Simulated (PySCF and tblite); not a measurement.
Values are calculated unless marked as measured or tabulated.
5 constitutional isomers of C₆H₃Cl₂F:

```
isomer                                                             SMILES
     A    [F:1][C@@:2]12[CH:3]=[CH:4][C@:5]1([Cl:6])[C:7]([Cl:8])=[CH:9]2
     B         [CH:1]#[C:2][C:3]#[C:4][C@H:5]([Cl:6])[C@H:7]([F:8])[Cl:9]
     C  [F:1][C:2]1=[CH:3][C@@:4]2([Cl:5])[C@@H:6]3[C@H:7]2[C@:8]13[Cl:9]
     D        [F:1][C:2]1=[CH:3][C:4]([Cl:5])=[CH:6]/[C:7]1=[CH:8]\[Cl:9]
     E       [CH:1]#[C:2]/[CH:3]=[CH:4]\[C:5]([Cl:6])=[C:7](/[F:8])[Cl:9]
```

Protocol: conformer search, at most 3 conformers an isomer, GFN2-xTB geometries, energies B3LYP/def2-SVP (IEF-PCM, cyclohexane) (D3(BJ) added where defined), weights at 298.15 K with GFN2-xTB thermal terms. Programs: PySCF with density fitting and tblite.

Question: Rank the isomers by free energy at 298.15 K.

Answer: 
```
isomer  ΔG (kcal/mol)  ΔE, lowest conformer  conformers  largest weight %  rms dipole (D)
     D            0.0                   0.0           1               100            1.19
     E           38.3                  41.2           1               100            0.50
     A           48.8                  48.6           1               100            2.62
     B           49.3                  53.3           3                59            1.80
     C           51.7                  51.0           1               100            1.47
```

ΔG is for one enantiomer.

The search found a single conformer for at least one isomer; other rotamers may be missing.

The run behind this (12 atoms in its input) took 4.8 min of wall time on one thread of Intel Xeon 6975P-C, with a peak memory of 0.78 GiB. The host was shared with other jobs.
